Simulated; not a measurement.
Reactions of `F[SiH](F)[SiH](Cl)Cl`.

Computed with an electronic-structure code on PBE0-D4/def2-TZVP structures; ΔE is electronic, products minus reactants. CCSD(T)/CBS is the MP2 limit (def2-TZVPP, def2-QZVPP) plus CCSD(T) − MP2 in def2-TZVPP, frozen cores. This one scheme is used for every species. DFT in def2-TZVPP. Each species was taken in one conformer, which may not be the lowest.

| reaction | CCSD(T)/CBS(def2) (kJ/mol) |
| --- | --- |
| `F[SiH](F)[SiH](Cl)Cl` + `OCF` → `O[SiH](F)[SiH](Cl)Cl` + `FCF` | 39 |
| `F[SiH](F)[SiH](Cl)Cl` + `C=C[SiH2]O` → `C=C[SiH2]O[SiH](F)F` + `Cl[SiH2]Cl` | -167 |
| `F[SiH](F)[SiH](Cl)Cl` → `Cl[Si]Cl` + `F[SiH2]F` | 126 |
| `F[SiH](F)[SiH](Cl)Cl` → `F[Si](F)(Cl)[SiH2]Cl` | -13 |
| `F[SiH](F)[SiH](Cl)Cl` + `O[SiH2]S` → `O[SiH2]S[SiH](Cl)Cl` + `F[SiH2]F` | ? |

Question: Fill in the missing values. (An estimate is asked.)

Answer: The calculation gave: `F[SiH](F)[SiH](Cl)Cl` + `O[SiH2]S` → `O[SiH2]S[SiH](Cl)Cl` + `F[SiH2]F`: -92.5 kJ/mol.

Largest T1 diagnostic: 0.013, for `Cl[Si]Cl`.

Wall-clock times of runs on species here: PBE0-D4/def2-TZVP vibrational analysis (9 runs), 4.1 s to 4 min each. They ran on 2 to 4 threads of various AMD EPYC, Arm Neoverse and Intel Xeon processors (where recorded). Some shared hosts; development build.
